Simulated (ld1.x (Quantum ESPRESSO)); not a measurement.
# u(r) = r·R(r): atom against pseudo-atom (No)

Columns: radius, all-electron u(r) and pseudo u(r) of the 7p shell (level -1.02 eV) of nobelium in the configuration [Xe] 4f14 5d10 6s2 5f13.5 6p6 6d0.5 7s2 7p0; PBE, scalar-relativistic, PAW scheme, ld1.x (Quantum ESPRESSO) 7.5.

```
r (bohr)  all-electron   pseudo
   0.178        0.0399   0.0232
   0.355       -0.0231   0.0848
   0.533       -0.0944   0.1660
   0.710       -0.0078   0.2412
   0.888        0.0965   0.2894
   1.065        0.1550   0.2980
   1.243        0.1658   0.2670
   1.420        0.1426   0.2073
   1.598        0.0988   0.1331
   1.775        0.0452   0.0587
   1.953       -0.0123  -0.0092
   2.130       -0.0689  -0.0688
   2.308       -0.1230  -0.1230
   2.485       -0.1728  -0.1728
   2.662       -0.2179  -0.2179
   2.840       -0.2584  -0.2584
   3.018       -0.2942  -0.2942
   3.195       -0.3252  -0.3252
   3.373       -0.3519  -0.3519
   3.550       -0.3743  -0.3743
   3.728       -0.3928  -0.3928
   3.905       -0.4076  -0.4076
   4.083       -0.4190  -0.4190
   4.260       -0.4273  -0.4273
   4.438       -0.4328  -0.4328
   4.615       -0.4358  -0.4358
```

How many radial nodes do the two functions have?

The all-electron 7p function has n − l − 1 = 5 (the table is too coarse to show those close to the nucleus); the pseudo-wave has 1, since 1 lower shell of the same l stays in the valence.

At about which radius was the pseudo-wave matched?

2.35 bohr. The columns agree to 0.0005 from 2.13 bohr on; several derivatives are matched, so the curves merge somewhat inside the radius.

Is the pseudo-wave norm-conserving?

No, it belongs to a PAW set: the norm inside the radius is not constrained, and the difference is carried by the augmentation charge.

Cost: the run behind this took 2.2 s on one thread (processor not recorded).
